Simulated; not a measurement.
The numbers below are computed, except where a source is named.
The caesium ion Cs+, configuration [Xe] (the NIST ground configuration). Code: a radial shooting solver on a logarithmic mesh with Libxc functionals. Model: Dirac Kohn-Sham, LDA (Slater exchange, Perdew-Wang correlation), spin-unpolarised, spherical densities, finite nucleus; Fermi nuclear charge, rms radius 4.8041 fm.

Radial electron density D(r) = 4 pi r^2 rho(r):

```
   r/bohr * D(r) (the largest magnitude, 92.8, reaches the edge; | marks zero)
 0.003753 |          *
 0.004334 |             *
 0.005006 |                *
 0.005735 |                   *
 0.006623 |                      *
 0.007649 |                          *
 0.008763 |                              *
  0.01012 |                                 *
  0.01169 |                                     *
   0.0135 |                                        *
  0.01546 |                                         *
  0.01786 |                                          *
  0.02063 |                                          *
  0.02363 |                                         *
  0.02729 |                                       *
  0.03152 |                                     *
   0.0364 |                                     *
   0.0417 |                                      *
  0.04816 |                                         *
  0.05562 |                                             *
  0.06372 |                                                  *
  0.07359 |                                                      *
  0.08499 |                                                      *
  0.09815 |                                                   *
   0.1125 |                                              *
   0.1299 |                                         *
     0.15 |                                       *
   0.1718 |                                        *
   0.1984 |                                            *
   0.2292 |                                              *
   0.2647 |                                           *
   0.3032 |                                    *
   0.3502 |                          *
   0.4045 |                  *
   0.4634 |               *
   0.5351 |                *
    0.618 |                 *
   0.7138 |                 *
   0.8177 |              *
   0.9444 |          *
    1.091 |      *
     1.25 |    *
    1.443 |   *
    1.667 |   *
    1.925 |  *
    2.205 | *
    2.547 | *
    2.941 |*
     3.37 *
    3.891 *
    4.494 *
     5.19 *
    5.946 *
    6.867 *
```

D(r) has 4 maxima, at r = 0.0184, 0.0804, 0.229, 0.648 bohr, and minima at 0.0358, 0.151, 0.478 bohr, inside which lie 2.03, 11.17, 29.02 electrons.

Cost: the run behind this took 0.15 s of wall time on one thread (processor not recorded).
